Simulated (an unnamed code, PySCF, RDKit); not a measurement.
Constitutional and geometric isomers with formula H3FSi3. All species are isolated molecules in the gas phase. Strings in code marks are SMILES.

Quantity: electronic energy of isomers of H3FSi3 relative to `F[SiH]1[SiH]=[SiH]1`, in kJ/mol. The restricted reference of `F[SiH]1[SiH]=[SiH]1` is unstable towards unrestricted orbitals. Force-field values (RDKit) are differences of steric energies, which aren't made for comparing isomers with other bonds.

Level 1: frozen-core CCSD(T)/cc-pVTZ // r2SCAN-D4/def2-TZVP (unnamed code)
Level 2: HF/6-31G* // r2SCAN-D4/def2-TZVP (PySCF)
Level 3: MMFF94, relaxed from the DFT geometry (RDKit)
Level 4: UFF, relaxed from the DFT geometry (RDKit)

```
species                level 1  level 2  level 3  level 4
---------------------  -------  -------  -------  -------
`F[Si]1=[SiH][SiH2]1`    28.82    36.54    13.07    -3.99
```
